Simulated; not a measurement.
The numbers below are computed, except where a source is named.
Species: Ir. Configuration: [Xe] 4f14 5d7 6s2. Level of theory: scalar-relativistic Kohn-Sham, r2SCAN, spin-polarised, spherical densities, finite nucleus; open shells are filled with parallel spins first (spin-orbit coupling, left out, can overturn this in heavy ions); meta-GGA in the generalised Kohn-Sham scheme; Fermi nuclear charge, rms radius 5.4032 fm (a radial shooting solver on a logarithmic mesh with Libxc functionals).

Radial electron density D(r) = 4 pi r^2 rho(r):

```
   r/bohr * D(r) (the largest magnitude, 143, reaches the edge; | marks zero)
0.0007585 | *
 0.001028 |   *
 0.001404 |     *
 0.001903 |        *
 0.002579 |            *
 0.003496 |                  *
 0.004738 |                         *
 0.006472 |                                *
 0.008772 |                                      *
  0.01189 |                                        *
  0.01611 |                                      *
  0.02201 |                                   *
  0.02983 |                                      *
  0.04043 |                                                *
  0.05479 |                                                      *
  0.07426 |                                               *
   0.1014 |                                          *
   0.1375 |                                                 *
   0.1863 |                                           *
   0.2525 |                           *
    0.345 |                              *
   0.4676 |                            *
   0.6337 |              *
   0.8588 |       *
    1.164 |     *
     1.59 |  *
    2.155 |*
    2.921 |*
    3.958 *
    5.407 *
    7.329 *
    9.932 *
```

D(r) has 4 maxima, at r = 0.0117, 0.0539, 0.150, 0.392 bohr, and minima at 0.0225, 0.0967, 0.276 bohr, inside which lie 1.89, 11.06, 29.86 electrons.

The calculation behind this needed 0.29 s on one thread of Intel Xeon Platinum 8488C. The host was shared, so the time is rough.
